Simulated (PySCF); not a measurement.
Input for PySCF:
```python
from pyscf import gto, scf, dft, solvent

mol = gto.M(
    atom='''
C     1.61973406    0.05669925   -0.23551920
Si    0.02729281   -0.30935586    0.47626921
C    -1.50267767    0.33085748   -0.47535454
H     2.49646720   -0.47091200    0.11286999
H     1.83954397    1.08876576   -0.48602813
H    -1.25780068    1.26218446   -0.98191329
H    -1.81272420   -0.38958278   -1.22854933
H    -2.34992405    0.51518621    0.18109434
''',
    basis='cc-pvdz',
    spin=1,
    verbose=3,
)

mf = dft.UKS(mol)
mf.xc = 'pbe0'
mf = mf.PCM()
mf.with_solvent.method = 'IEF-PCM'
mf.with_solvent.eps = 8.93
mf.with_solvent.r_probe = 0.5
mf.kernel()
mf.analyze()
```

What does this run give for the number of basis functions, nuclear repulsion energy, <S^2>, total energy, dipole moment, HOMO energy?


The number of basis functions is 71 and the nuclear repulsion energy comes out as 89.9831 Eh. The <S^2> is 0.788. The total energy is -368.390531 Ha, the dipole moment is 1.35 D and the HOMO energy is -6.03 eV.

These values belong to the state on which the SCF converged, which isn't shown to be the lowest.
